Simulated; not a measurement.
MnCl tetraethynylporphyrin (C28H12ClMnN4). Total charge 0; quintet. Geometry PBE-D4/def2-SVP, basis def2-TZVP.

| run | HOMO (eV) | LUMO (eV) |
| --- | --- | --- |
| A | -5.77 | -3.32 |
| B | -4.64 | -3.85 |
| C | -4.44 | -3.82 |
| D | -5.57 | -3.40 |
| E | -4.96 | -3.97 |

B3LYP takes the VWN-RPA correlation. Single mean-field runs in def2-TZVP are fitted with def2-universal-jkfit.

HOMO and LUMO are taken over both spins.

Question: The runs used B3LYP, BLYP, PBE, PBE0, r2SCAN. Estimate which is which.

Answer: A PBE0 (25 % exact exchange); B PBE (0 % exact exchange); C BLYP (0 % exact exchange); D B3LYP (20 % exact exchange); E r2SCAN (0 % exact exchange). Exact exchange lowers occupied and raises empty levels; among semilocal functionals meta-GGAs tend to open the gap a little, and such runs are hard to tell apart. The gap grows from 0.62 eV (BLYP) to 2.45 eV (PBE0).

Time and hardware: 5 timed runs behind this (inputs of 46 atoms) needed 15 to 33 s of wall time each (median 22 s), on one NVIDIA H100 GPU, with 4 threads of AMD EPYC 7R13. The hosts and some GPUs were shared with other jobs. The program was a development build.
